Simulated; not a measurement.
Input:

Input:
```yaml
crystal:
  periodic: [false, false, false]
  atoms:
    - {symbol: Si, position_ang: [-1.58994542, 0.17812781, -0.03070299]}
    - {symbol: Ge, position_ang: [0.64894443, -0.03240287, 0.01452424]}
    - {symbol: H, position_ang: [-1.76202340, -1.34954123, -0.11051380]}
    - {symbol: H, position_ang: [1.60346683, -1.27846952, -0.02336670]}
    - {symbol: H, position_ang: [1.65157078, 1.17111330, 0.09894678]}
basis:
  gaussian:
    orbitals: def2-SVPD
total_charge: -1
magnetization: {spin_polarized: false}
correlation: {method: ccsd_t, electrons: outside_noble_gas}
output: {forces: true}
```

Task: Predict the final energy.

Result: -2365.90596 Eh (CCSD(T)/def2-SVPD). The basis has 86 functions.
